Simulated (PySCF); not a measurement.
Point-charge models of `S=C=[N][Cu]<-[n]1ccccc1` against its computed dipole.

Coordinates (PBE0-D3(BJ)/def2-SVP, Å) and charges (e) from the PBE0/pcSseg-1 (pcSseg-2 on Cu) density (PySCF):

```
atom       x       y       z  Mulliken      IAO  Hirshfeld  ESP-fitted
 Cu1  -0.060   0.042  -1.935   +0.5485  +0.6053    +0.2783     +0.2323
  N2  -0.024   0.014  -0.032   -0.7448  -0.3022    -0.0984     -0.0694
  C3  -0.055  -1.152   0.633   +0.2797  -0.0020    +0.0397     -0.0055
  C4  -0.030  -1.218   2.020   -0.1904  -0.1591    -0.0318     -0.1882
  C5   0.029  -0.033   2.749   +0.0051  -0.0999    -0.0069     -0.0125
  C6   0.061   1.176   2.059   -0.1909  -0.1592    -0.0318     -0.1822
  C7   0.033   1.157   0.671   +0.2800  -0.0020    +0.0397     -0.0063
  H8  -0.100  -2.059   0.027   +0.1392  +0.1755    +0.0710     +0.1553
  H9  -0.057  -2.190   2.515   +0.1298  +0.1751    +0.0708     +0.1671
 H10   0.050  -0.051   3.841   +0.1271  +0.1729    +0.0720     +0.1426
 H11   0.108   2.131   2.585   +0.1297  +0.1751    +0.0708     +0.1649
 H12   0.057   2.085   0.094   +0.1388  +0.1753    +0.0709     +0.1522
 N13  -0.074   0.057  -3.739   -0.6355  -0.5704    -0.3088     -0.2943
 C14  -0.020   0.011  -4.923   +0.1879  +0.0368    +0.0240     +0.0169
 S15   0.049  -0.046  -6.524   -0.2041  -0.2211    -0.2594     -0.2730
```

Q: What dipole does each set of charges give (1 e·Å = 4.803 D), and what does the density give?

A: The full density gives (0.01, -0.02, 14.19) D, 14.19 D in size; dipole vectors point from the negative to the positive end.

| scheme | μx | μy | μz | size (D) | share of the full size (%) | angle to the full dipole (°) |
| --- | --- | --- | --- | --- | --- | --- |
| Mulliken | 0.06 | -0.07 | 12.07 | 12.07 | 85 | 0 |
| IAO | 0.02 | -0.03 | 13.85 | 13.85 | 98 | 0 |
| Hirshfeld | -0.01 | 0.00 | 13.17 | 13.17 | 93 | 0 |
| ESP-fitted | -0.01 | -0.03 | 14.25 | 14.25 | 100 | 0 |

Q: Which set comes closest?

A: Length of the difference vector: ESP-fitted 0.06 D, IAO 0.34 D, Hirshfeld 1.02 D, Mulliken 2.12 D. Closest: ESP-fitted. The schemes that divide the density aren't constrained to reproduce the dipole.

Q: What is left for the Hirshfeld atoms' own dipoles?

A: The shares of the density sum to the whole, so what Σ q r misses lies in dipoles about the nuclei. The atomic dipoles sum to (0.01, -0.02, 14.19) − (-0.01, 0.00, 13.17) = (0.02, -0.02, 1.02) D, 1.02 D in size.

Q: With the origin at the mean of the coordinates, (-0.002, -0.005, 0.003) Å, which are the largest single terms, by size, of the Hirshfeld dipole along the direction of the full one?

A: S15 +8.13, N13 +5.55, Cu1 -2.59, H10 +1.33, H11 +0.88 D; all 15 atoms together +13.17 D. The single terms depend on the origin, their sum doesn't.

Q: Give the size of the full dipole in other units.

A: 14.19 D = 5.584 au = 2.955 e·Å = 47.34 × 10⁻³⁰ C·m.

Geometry: PBE0-D3(BJ)/def2-SVP; no solvent, vibrations or thermal averaging.

The PBE0/pcSseg-1 Cu:pcSseg-2 NMR shielding run behind this (15 atoms in its input) took 2.6 min of wall time on 2 threads of Intel Xeon at 2.5 GHz, with a peak memory of 2.1 GiB. The host was shared, so the time is rough.
